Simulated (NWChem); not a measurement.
```
     SMILES          formula  geometry optimised at
-  --------  ---------------  ---------------------
A  Cl[Si]Cl   SiCl2, singlet          PBE0/def2-SVP
B   O[Te]OC          CH4O2Te          PBE0/def2-SVP
C  Cl[Si]Br  SiBrCl, singlet          PBE0/def2-SVP
D   [SiH]Cl   SiHCl, singlet          PBE0/def2-SVP
```

**Question.** Rank by vertical ionisation energy (ΔSCF), lowest first, as NWChem gives it at PBE/def2-SVP; def2 core potentials past Kr. Flexible species stand in one conformer each, which need not be the lowest.

**Answer.** B (8.15 eV), D (9.18 eV), C (9.56 eV), A (9.77 eV)
